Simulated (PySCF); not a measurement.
All of these have the formula C2H13NSi3. Level of theory: TDDFT wB97X-D/def2-SVPD, vertical, gas phase, core orbitals frozen in the response in PySCF. Geometries: GFN2-xTB; one conformer of each isolated species. Triplets are in the Tamm–Dancoff approximation.

A. `CN[SiH2][SiH2]C[SiH3]`
B. `CN(C)[SiH2][SiH2][SiH3]`
C. `C[SiH2]N([SiH3])[SiH2]C`
D. `CN[SiH2]C([SiH3])[SiH3]`

Lowest singlet levels (six at most, fewer where fewer were computed) with oscillator strengths:

1. 5.48 eV (f 0.004); 6.45 eV (f 0.019); 6.80 eV (f 0.013); 6.95 eV (f 0.024); 7.06 eV (f 0.008); 7.27 eV (f 0.022); T1 5.26 eV
2. 6.11 eV (f 0.001); 6.65 eV (f 0.005); 7.09 eV (f 0.004); 7.39 eV (f 0.027); 7.79 eV (f 0.031); 7.91 eV (f 0.031); T1 5.94 eV
3. 6.40 eV (f 0.000); 7.15 eV (f 0.052); 7.21 eV (f 0.001); 7.60 eV (f 0.005); 7.77 eV (f 0.022); 7.90 eV (f 0.014); T1 6.17 eV
4. 4.95 eV (f 0.018); 5.32 eV (f 0.005); 6.23 eV (f 0.077); 6.35 eV (f 0.007); 6.80 eV (f 0.013); 6.91 eV (f 0.003); T1 4.64 eV

Question: Match each spectrum to its molecule.

Answer: 1 = A, 2 = D, 3 = C, 4 = B.
- A: S1 at 5.48 eV, HOMO→LUMO (85%); Löwdin shares by element: HOMO nitrogen 56%, silicon 11% or more, carbon 11% or more, hydrogen 7% or more (atoms not listed hold the other 16%); LUMO silicon 44% or more, carbon 8% or more, hydrogen 6% or more (atoms not listed hold the other 43%); HOMO -8.60 and LUMO 1.26 eV.
- B: S1 at 4.95 eV, HOMO→LUMO (92%); Löwdin shares by element: HOMO nitrogen 50%, silicon 16% or more, carbon 7% or more (atoms not listed hold the other 26%); LUMO silicon 65%, hydrogen 8% or more (atoms not listed hold the other 28%); HOMO -8.04 and LUMO 1.09 eV.
- C: S1 at 6.40 eV, HOMO→LUMO (85%), HOMO→LUMO+1 (10%); Löwdin shares by element: HOMO nitrogen 49%, silicon 24% (atoms not listed hold the other 28%); LUMO silicon 52%, hydrogen 6% or more (atoms not listed hold the other 42%); HOMO -9.04 and LUMO 1.88 eV.
- D: S1 at 6.11 eV, HOMO→LUMO+1 (84%); Löwdin shares by element: HOMO nitrogen 57%, carbon 11% or more, silicon 10% or more, hydrogen 6% or more (atoms not listed hold the other 17%); LUMO silicon 46%, hydrogen 9% or more (atoms not listed hold the other 44%); HOMO -8.68 and LUMO 1.87 eV.

Time and hardware: 4 timed runs behind this (TDDFT wB97X-D/def2-SVPD; inputs of 19 atoms) needed 98 s to 3.9 min of wall time each, on one thread of Arm Neoverse N1 or Intel Xeon at 2.5 GHz. The hosts were shared, so the times are rough.
